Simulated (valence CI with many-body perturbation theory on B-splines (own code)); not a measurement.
**Energy levels of Mc LXXVII**

Method: relativistic CI+MBPT: three valence electrons over a frozen Dirac-Fock core [Kr], a basis of 7 s, 7 p, 8 d, 6 f, 4 g, 1 h functions for each j, with the one-electron correlation potential Σ1 (screened to all orders), the two-electron term Σ2, the three-electron term Σ3, Breit, model QED; selected single and double excitations, second order for the rest, scaled by the run's own slope (own B-spline code, finite nucleus).

No measured spectrum was set against this ion. As an estimate, large intervals hold to a few tenths of a per cent, small ones and those within an open d or f shell to about a per cent. Excitations out of the core, of the other parity, are not computed and may begin above about 262 eV (a cautious bound); beyond it only levels of the ground parity were kept, without lifetimes. The start configuration was taken from a lighter ion of the sequence.

Levels 1 to 16 of 16, with energies above the lowest level, (4d3/2^3) J=3/2. "Leading %" is the weight of the configuration and term that name the level; weights of strongly mixed levels are sums over their largest components and can fall short. In the jj column 3d3/2^4 stands for four electrons in 3d with j = 3/2. Lifetimes count E1, E2, E3, M1 and M2 decay at the calculated energies, and are blank where another channel may lead or the interval is too uncertain; long ones can be off by a factor of two.

```csv
No.,Configuration,Term,J,E (eV),Leading %,Leading jj,Lifetime,g
1,4d3,2D,3/2,0.00,44,4d3/2^3 (100 %),,0.766
2,4d3,4F,5/2,176.29,77,4d3/2^2 4d5/2 (100 %),17.0 ns,1.059
3,4d3,4P,3/2,180.08,38,4d3/2^2 4d5/2 (100 %),22.0 ns,1.140
4,4d3,2H,9/2,183.53,51,4d3/2^2 4d5/2 (100 %),,1.013
5,4d3,2G,7/2,184.23,51,4d3/2^2 4d5/2 (100 %),7.21 μs,1.022
6,4d3,4P,1/2,184.24,55,4d3/2^2 4d5/2 (100 %),59.6 ns,1.749
7,4d3,2D,5/2,202.28,55,4d3/2^2 4d5/2 (100 %),312 ns,1.183
8,4d3,4F,7/2,358.71,75,4d3/2 4d5/2^2 (100 %),,1.142
9,4d3,4F,9/2,362.78,46,4d3/2 4d5/2^2 (100 %),,1.121
10,4d3,4P,3/2,365.90,39,4d3/2 4d5/2^2 (100 %),,1.079
11,4d3,4P,5/2,368.11,50,4d3/2 4d5/2^2 (100 %),,1.342
12,4d3,2P,1/2,368.21,55,4d3/2 4d5/2^2 (100 %),,1.563
13,4d3,2H,11/2,369.40,100,4d3/2 4d5/2^2 (100 %),,1.077
14,4d3,2F,7/2,375.49,72,4d3/2 4d5/2^2 (100 %),,1.064
15,4d3,2F,5/2,376.28,48,4d3/2 4d5/2^2 (100 %),,1.056
16,4d3,2D,3/2,390.99,86,4d3/2 4d5/2^2 (100 %),,0.833
```

The ionisation energy to 4d2 3F_2 of the next ion comes out as 6136.9 eV. All 16 levels together are meant to be complete up to 261.83 eV.

The calculation behind this took 26 s on one thread of Intel Xeon at 2.3 GHz. The host was shared with other jobs, which can slow a run.
